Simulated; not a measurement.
Results of a calculation; reference values are marked as such.
U V, 88 electrons, occupied as [Xe] 4f14 5d10 5f2 6p6 7s2 (not the ground configuration). Code: a radial shooting solver on a logarithmic mesh with Libxc functionals. Model: Dirac Kohn-Sham, exchange-only PBE, spin-unpolarised, spherical densities, point nucleus; open shells are shared between the two j in proportion to 2j + 1.

Radial electron density D(r) = 4 pi r^2 rho(r):

r (bohr)  D(r) (e/bohr)
0.001011          23.65
0.001382          35.04
0.001873          50.18
0.002559          70.13
0.003467          92.99
0.004737          116.9
0.00642           135.4
0.008771          142.8
0.01189           136.8
0.01624           126.2
0.02201           130.1
0.03007           156.7
0.04108           178.0
0.05567           162.1
0.07605           143.8
0.1031            166.7
0.1408            158.5
0.1908            109.7
0.2607            119.8
0.3533            107.7
0.4827            53.61
0.6542            39.09
0.8938            26.58
1.211             12.87
1.655             6.788
2.261             2.952
3.064             1.254
4.186            0.2953
5.673           0.01968
7.75          0.0001800

D(r) has 4 maxima, at r = 0.00877, 0.0421, 0.117, 0.292 bohr, and minima at 0.0180, 0.0742, 0.208 bohr, inside which lie 2.07, 10.90, 30.13 electrons.

The run behind this took 0.19 s of wall time on one thread of Arm Neoverse V2. The host was shared with other jobs.
